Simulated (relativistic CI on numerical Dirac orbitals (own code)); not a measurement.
**Radial parameters of Bk⁵⁹⁺**

Calculated at this level of theory: Dirac-Coulomb-Breit CI, orbitals from a KLI potential per configuration, QED by a radiative potential, unscaled Slater integrals (own radial code, finite nucleus).

Slater integrals F^k, G^k are unscaled and averaged over j, outside the closed core [Ar] 3d10; ζ comes from projecting the Hamiltonian with its Breit term on Σ l·s of the shell.

- 4s2 4p6 4d2: F^2(4d,4d) = 351620, F^4(4d,4d) = 239700, ζ(4d) = 253410 cm⁻¹; <r>(4d) = 0.2826, <r^2>(4d) = 0.09147 (bohr units).
- 4s2 4p6 4d 4f: ζ(4d) = 253160, F^2(4d,4f) = 356270, F^4(4d,4f) = 230500, G^1(4d,4f) = 339200, G^3(4d,4f) = 241730, G^5(4d,4f) = 180060, ζ(4f) = 54393 cm⁻¹; <r>(4d) = 0.2827, <r^2>(4d) = 0.09159, <r>(4f) = 0.258, <r^2>(4f) = 0.07491 (bohr units).
- 4s2 4p5 4d3: ζ(4p) = 2.1393e+06, F^2(4d,4d) = 351570, F^4(4d,4d) = 239660, F^2(4p,4d) = 350230, G^1(4p,4d) = 429140, G^3(4p,4d) = 275640, ζ(4d) = 252770 cm⁻¹; <r>(4p) = 0.2829, <r^2>(4p) = 0.09105, <r>(4d) = 0.2826, <r^2>(4d) = 0.09149 (bohr units).

Give the Racah parameters of the d shell in 4s2 4p6 4d2.

B = F²/49 − 5F⁴/441 = 4458 cm⁻¹ and C = 35F⁴/441 = 19024 cm⁻¹.

Averages of the first 10 configurations, taken without configuration mixing, which lowers the lowest level and can move excited configurations by several eV; other configurations of the list can lie among them:

```json
{"Configuration": "4s2 4p6 4d2", "Parity": "even", "States": "45", "Average energy above the lowest level (eV)": "101.2"}
{"Configuration": "4s2 4p6 4d 4f", "Parity": "odd", "States": "140", "Average energy above the lowest level (eV)": "442.3"}
{"Configuration": "4s2 4p5 4d3", "Parity": "odd", "States": "720", "Average energy above the lowest level (eV)": "536.4"}
{"Configuration": "4s2 4p5 4d2 4f", "Parity": "even", "States": "3780", "Average energy above the lowest level (eV)": "873.9"}
{"Configuration": "4s 4p6 4d3", "Parity": "even", "States": "240", "Average energy above the lowest level (eV)": "988.6"}
{"Configuration": "4s 4p6 4d2 4f", "Parity": "odd", "States": "1260", "Average energy above the lowest level (eV)": "1326.4"}
{"Configuration": "4s2 4p6 4f 5s", "Parity": "odd", "States": "28", "Average energy above the lowest level (eV)": "1515.3"}
{"Configuration": "4s2 4p6 4d 5s", "Parity": "even", "States": "20", "Average energy above the lowest level (eV)": "1175.3"}
{"Configuration": "4s2 4p6 4d 5p", "Parity": "odd", "States": "60", "Average energy above the lowest level (eV)": "1376.5"}
{"Configuration": "4s2 4p6 4f2", "Parity": "even", "States": "91", "Average energy above the lowest level (eV)": "787.5"}
```

The run behind this took 2.1 s of wall time on one thread of Arm Neoverse N1. The host was shared with other jobs.
